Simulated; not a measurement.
CH2GeO, SMILES `O=[CH][GeH]` (charge 0, multiplicity 3).

Cartesian coordinates (Å):
```xyz
5

O     -1.8260    -0.5147     0.1431
C     -0.7321    -0.0769    -0.0153
Ge     1.0865    -0.7231     0.4923
H     -0.5308     0.8917    -0.5426
H      2.0023     0.4231    -0.0776
```
Charge 0, spin multiplicity 3.

Question: Give the CASSCF energy and the corrected energy for frozen-core SC-NEVPT2@CASSCF(2e,2o)/cc-pVTZ // PBE0-D3(BJ)/def2-TZVP.

Answer: 
| Quantity | Result |
|---|---|
| CASSCF energy | -2189.2511 Ha |
| corrected energy | -2189.7952 Ha |
